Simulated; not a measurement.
Reactions of `CC(F)C[SiH3]`.

Gas-phase electronic energies from the program, PBE0-D4/def2-TZVP geometries. CCSD(T)/CBS adds triple-zeta CCSD(T) − MP2 to the extrapolated MP2 energy (def2 sets, frozen cores). This one scheme is used for every species. Open shells (•) are unrestricted, without spin–orbit coupling. One conformer a species, not always the lowest.

Task: Order these by ΔE at CCSD(T)/CBS, lowest first. (Estimate.)
A. `CC(F)C[SiH3]` → `FCC[SiH3]` + `[CH2]` (triplet)
B. `CC(F)C[SiH3]` → `CC(C)F` + `[SiH2]`
C. `CC(F)C[SiH3]` + `N[SiH3]` → `N[SiH2]C[SiH3]` + `CCF`
D. `CC(F)C[SiH3]` → `[CH2]C(C)F`• + `[SiH3]`•
E. `CC(F)C[SiH3]` → `CC(F)[SiH3]` + `[CH2]` (triplet)
F. `CC(F)C[SiH3]` + CH₃OH → `COC(C)F` + `C[SiH3]`
G. `CC(F)C[SiH3]` + H₂ → `CCC[SiH3]` + H–F
H. `CC(F)C[SiH3]` → `CC([SiH3])CF`

Result: G (-0.87 eV), C (-0.42 eV), F (-0.12 eV), H (+0.23 eV), B (+2.34 eV), D (+3.97 eV), A (+4.72 eV), E (+4.87 eV).

Largest T1 diagnostic: 0.015, for `[SiH3]`•.

Wall-clock times of runs on species here: PBE0-D4/def2-TZVP vibrational analysis (18 runs), 0.15 s to 3.9 min each. They ran on 2 to 4 threads of various AMD EPYC, Arm Neoverse and Intel Xeon processors (where recorded). Some shared hosts; development build.
